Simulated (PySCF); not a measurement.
The aim was a calculation of C₂H₄Cl, doublet, at a GFN2-xTB geometry with HF/6-31G*, IEF-PCM(water) in PySCF.

The PySCF input:
```python
from pyscf import gto, scf, solvent

mol = gto.M(
    atom='''
C     0.18280234    0.89727093   -0.01314254
C     1.56614457    0.54964169   -0.02607444
Cl   -0.84113747   -0.71148995    0.01905025
H    -0.15549474    1.39958190    0.88815355
H    -0.17787732    1.37769136   -0.91768786
H     2.08091596    0.32944165    0.89042765
H     2.05811157    0.30713857   -0.94944568
''',
    basis='6-31g*',
    spin=1,
    verbose=4,
)

mf = scf.UHF(mol)
mf = mf.PCM()
mf.with_solvent.method = 'IEFPCM-SMD'
mf.with_solvent.eps = 78.3553
mf.kernel()
```

What the program printed (banner, timings and long lists left out):

```
[INPUT]  6 H      2.080915960000   0.329441650000   0.890427650000 AA    3.932361252636   0.622554492525   1.682664392240 Bohr   0.0
[INPUT]  7 H      2.058111570000   0.307138570000  -0.949445680000 AA    3.889267201099   0.580407779591  -1.794192305351 Bohr   0.0

nuclear repulsion = 93.6610760422832
number of shells = 28
number of NR pGTOs = 121
number of NR cGTOs = 54
basis = 6-31g*
ecp = {}

******** <class 'pyscf.solvent._attach_solvent.PCMUHF'> ********
method = PCMUHF
initial guess = minao
damping factor = 0
level_shift factor = 0
DIIS = <class 'pyscf.scf.diis.CDIIS'>
diis_start_cycle = 1
diis_space = 8
diis_damp = 0
SCF conv_tol = 1e-09
SCF conv_tol_grad = None
SCF max_cycles = 50
direct_scf = True
direct_scf_tol = 1e-13
number electrons alpha = 17  beta = 16
******** <class 'pyscf.solvent.pcm.PCM'> (In testing) ********

WARN: PCM is an experimental feature. It is still in testing.
Features and APIs may be changed in the future.

lebedev_order = 29 (302 grids per sphere)
eps = 78.3553
frozen = False
Set gradient conv threshold to 3.16228e-05
Traceback (most recent call last):
  File "input.py", line 22, in <module>
  File "<string>", line 2, in kernel
  File "site-packages/pyscf/scf/hf.py", line 2099, in scf
  File "site-packages/pyscf/scf/hf.py", line 132, in kernel
  File "site-packages/pyscf/solvent/_attach_solvent.py", line 88, in get_veff
  File "site-packages/pyscf/solvent/ddcosmo.py", line 764, in kernel
  File "site-packages/pyscf/solvent/pcm.py", line 470, in _get_vind
  File "site-packages/pyscf/solvent/pcm.py", line 445, in build
RuntimeError: Unknown implicit solvent model: IEFPCM-SMD
```

Question: Diagnose this run.

Answer: The model's name is misspelt. The program stops before any SCF cycle: `RuntimeError: Unknown implicit solvent model: IEFPCM-SMD`. Mend: 'IEF-PCM'.
```diff
 mf = mf.PCM()
-mf.with_solvent.method = 'IEFPCM-SMD'
+mf.with_solvent.method = 'IEF-PCM'
 mf.with_solvent.eps = 78.3553
```
The mended run converges to -537.50177 Eh.
